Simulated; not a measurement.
Coupled-cluster diagnostics for Mo(CH)Cl3 (CHCl₃Mo).

Geometry of the singlet (PBE0-D4/def2-SVP):

```xyz
6

Mo   -0.264    0.372    0.160
C     0.664   -0.935   -0.402
H     1.262   -1.777   -0.764
Cl    0.762    0.964    2.081
Cl   -2.323   -0.514    0.426
Cl   -0.101    1.891   -1.501
```

In the def2 sets Mo takes a core potential; there is no spin–orbit coupling. Correlated methods freeze 16 core orbitals; core or outer-core shells of Mo are correlated, in sets that lack core-valence functions.

(1) Estimate the CCSD(T) correlation energy, the shares of MP2 and (T), T1 and the reference's ⟨S²⟩ for: charge 0, singlet, own geometry in def2-TZVP; and the rough time on 4 threads of Arm Neoverse V2 on a shared host.

Results:

(1) 
```
                          state      basis  correlation (eV)  MP2 share (%)  (T) share (%)     T1  ⟨S²⟩ (pure)  wall time                  remarks
charge 0, singlet, own geometry  def2-TZVP           -34.834           96.4            5.6  0.021  0.00 (0.00)       74 s  restricted SCF unstable
```
Customary marks for T1 are 0.02 (closed shells), 0.045 (open shells) and about 0.05 (3d metals). T1 exceeds 0.02 in 1 of 1 rows and 0.045 in 0; the higher it lies, the less the single-reference result can be trusted.
